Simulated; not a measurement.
Results of a calculation; reference values are marked as such.
Delta-SCF ionisation energy (eV) across the periodic table, ions of charge +4 in their NIST ground configurations, period by period with the f blocks last; some elements are not shown. Code: a radial shooting solver on a logarithmic mesh with Libxc functionals. Model: scalar-relativistic Kohn-Sham, LDA (Slater exchange, Perdew-Wang correlation), spin-polarised, spherical densities, finite nucleus; open shells are filled with parallel spins first (spin-orbit coupling, left out, can overturn this in heavy ions); Fermi nuclear charge, rms radius of each element as measured or else 0.836 A^(1/3) + 0.57 fm.

C 388.23  N 97.697  O 112.28  F 114.51  Ne 127.01
Mg 141.00  Al 154.37  Si 167.17  P 65.591  S 72.679  Cl 67.684  Ar 74.866
K 81.875  Ca 84.446  Sc 92.007  Ti 99.381  V 65.798  Cr 69.498  Mn 73.051  Fe 76.481  Co 79.805  Ni 76.953  Cu 80.654  Zn 84.210  Ga 87.647  Ge 90.982  As 64.227  Se 68.575  Br 59.482  Kr 64.429
Rb 69.212  Sr 70.684  Zr 80.824  Nb 50.672  Mo 54.244  Tc 57.683  Ru 61.029  Rh 64.305  Pd 63.504  Ag 67.013  Cd 70.421  In 73.753  Sn 77.029  Sb 56.164  Te 59.318  I 50.738  Xe 54.470
Cs 58.055  Ba 59.107  Lu 68.975  Hf 69.895  Ta 48.075  W 51.000  Re 53.827  Os 56.591  Ir 59.309  Pt 58.392  Au 61.384  Hg 64.275  Tl 67.099  Pb 69.872  Bi 57.278  Po 59.924  At 47.757  Rn 50.954
Fr 53.996  Ra 54.773  Lr 64.322  Rf 65.918  Db 44.362  Sg 46.935  Bh 49.398  Hs 51.792
La 62.927  Ce 66.613  Pr 59.499  Nd 68.961  Pm 70.071  Sm 64.176  Eu 72.202  Gd 73.232  Tb 74.243  Dy 75.700  Ho 77.122  Er 78.515  Tm 79.884  Yb 81.235
Ac 57.995  Th 61.084  Pa 45.877  U 48.116  Np 50.241  Pu 52.271  Am 54.219  Cm 56.092  Bk 57.901  Cf 55.502  Es 57.395  Fm 59.217  Md 60.975  No 62.675

Open shells are spherical and high-spin; term and fine-structure splittings are not resolved. Spin-orbit splitting is averaged out at the scalar-relativistic level.

Cost: 202 timed runs behind this took 0.03 to 5.2 s of wall time each (median 0.27 s), on one thread (processor not recorded).
